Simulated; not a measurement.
Reactions of CH₇NOSi (`NC[SiH2]O`).

Program: an electronic-structure code. Geometries: PBE0-D4/def2-TZVP. ΔE: electronic, gas phase. CCSD(T)/CBS is the MP2 limit (def2-TZVPP, def2-QZVPP) plus CCSD(T) − MP2 in def2-TZVPP, frozen cores. This one scheme is used for every species. Double bonds are as drawn, so ΔE can hold a change between cis and trans. For Br outer-core shells are correlated without core-valence functions, which leaves a few kJ/mol of doubt a bond. Scalar relativity is left out up to krypton. One conformer a species, not always the lowest.

Problem. Order these by ΔE at CCSD(T)/CBS, lowest first. (Best estimate.)
A. `NC[SiH2]O` + `N[SiH]([SiH3])S` → `O[SiH2][SiH]([SiH3])S` + `NCN`
B. `NC[SiH2]O` + `CBS` → `O[SiH2]CBS` + CH₃NH₂
C. `NC[SiH2]O` + `C=C[SiH](Cl)Br` → `NC[SiH](O)Br` + `C=C[SiH2]Cl`
D. `NC[SiH2]O` + `CN[SiH2]Cl` → `CN([SiH2]O)[SiH2]Cl` + CH₃NH₂
E. `NC[SiH2]O` + `OC[BH][AlH2]` → `NC[SiH2][AlH2]` + `OBCO`
F. `NC[SiH2]O` + `BS` → `O[SiH2]CBS` + NH₃
G. `NC[SiH2]O` + `[SiH3]/C=C/[SiH3]` → `O[SiH2]/C=C/[SiH3]` + `NC[SiH3]`

Solution. F (-109.4 kJ/mol), E (-82.7 kJ/mol), D (-71.3 kJ/mol), B (-17.8 kJ/mol), C (-9.7 kJ/mol), G (+5.5 kJ/mol), A (+101.8 kJ/mol).

Largest T1 diagnostic: 0.015, for `BS`.

Wall-clock times of runs on species here: PBE0-D4/def2-TZVP vibrational analysis (15 runs), 7.5 s to 2.9 min each. They ran on 2 to 4 threads of various AMD EPYC, Arm Neoverse and Intel Xeon processors (where recorded), plus one NVIDIA H100 GPU for one of the runs. Some shared hosts and GPUs; development build.
